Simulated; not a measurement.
The numbers below are computed, except where a source is named.
Rh, 45 electrons, occupied as [Kr] 4d8 5s1. Code: a radial shooting solver on a logarithmic mesh with Libxc functionals. Model: Dirac Kohn-Sham, PBE, spin-unpolarised, spherical densities, finite nucleus; open shells are shared between the two j in proportion to 2j + 1; Fermi nuclear charge, rms radius 4.4945 fm.

Unscreened Slater integrals over Kohn-Sham orbitals (cm^-1). Large and small components are both included.

F0(5s1/2,5s1/2): 60138
F0(5s1/2,4d5/2): 74251
G2(5s1/2,4d5/2): 13931
F0(5s1/2,4d3/2): 74453
G2(5s1/2,4d3/2): 13457
F0(5s1/2,4p3/2): 77589
G1(5s1/2,4p3/2): 4111.2
F0(4d5/2,4d5/2): 126020
F2(4d5/2,4d5/2): 60755
F4(4d5/2,4d5/2): 39069
F0(4d5/2,4d3/2): 127050
F2(4d5/2,4d3/2): 61309
G2(4d5/2,4d3/2): 61283
G4(4d5/2,4d3/2): 39432
F0(4d5/2,4p3/2): 147240
F2(4d5/2,4p3/2): 69868
G1(4d5/2,4p3/2): 86697
G3(4d5/2,4p3/2): 52528
F0(4d3/2,4d3/2): 128100
F2(4d3/2,4d3/2): 61889
F0(4d3/2,4p3/2): 148790
F2(4d3/2,4p3/2): 71023
G1(4d3/2,4p3/2): 88457
G3(4d3/2,4p3/2): 53624
F0(4p3/2,4p3/2): 181000
F2(4p3/2,4p3/2): 94738

Cost: the calculation behind this needed 0.13 s (wall time) on one thread (processor not recorded).
